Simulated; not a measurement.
**Ligand exchange: Si(CH3)(NH2)3 + Cd(NH2)2 → Si(NH2)4 + Cd(CH3)(NH2)**

Species: Si(CH3)(NH2)3, singlet; Cd(NH2)2, singlet; Si(NH2)4, singlet; Cd(CH3)(NH2), singlet. The partners trade CH3 for NH2: Si–CH3 and Cd–NH2 bonds give way to Si–NH2 and Cd–CH3.

Shapes, held fixed at every level: PBE0-D4/def2-TZVP. Flexible molecules stand in one conformer, not always the lowest. Programs: an electronic-structure code. Electronic energies: no zero-point or thermal term.

```csv
level,kind,ΔE (kJ/mol),less CCSD(T)/def2-TZVPP
HF/def2-SVP,Hartree–Fock,-57.3,-3.2
HF/def2-TZVPP,Hartree–Fock,-60.7,-6.6
PBE-D4/def2-TZVPP,GGA,-47.5,+6.6
r2SCAN0-D4/def2-TZVPP,global hybrid,-56.1,-2.0
MP2/def2-SVP,perturbation theory,-46.4,+7.7
CCSD/def2-TZVPP,coupled cluster or CI,-55.3,-1.2
CCSD(T)/def2-TZVPP,coupled cluster or CI,-54.1,0.0
```

The highest level, CCSD(T)/def2-TZVPP, gives ΔE = -54.1 kJ/mol; the levels span -60.7 to -46.4. The column of differences is taken from that level and isn't an error. No measured value is set beside it here. For atoms past krypton def2 sets carry core potentials with scalar relativity. Correlated rows may include outer-core shells of Cd, which these sets cover unevenly.

Cost: 19 timed runs behind this (inputs of 7 to 14 atoms) took 1.1 s to 4.4 min of wall time each (median 5 s), on 4 threads of Arm Neoverse V1 or Intel Xeon at 2.8 GHz (where recorded). Some hosts were shared, and the program was a development build.
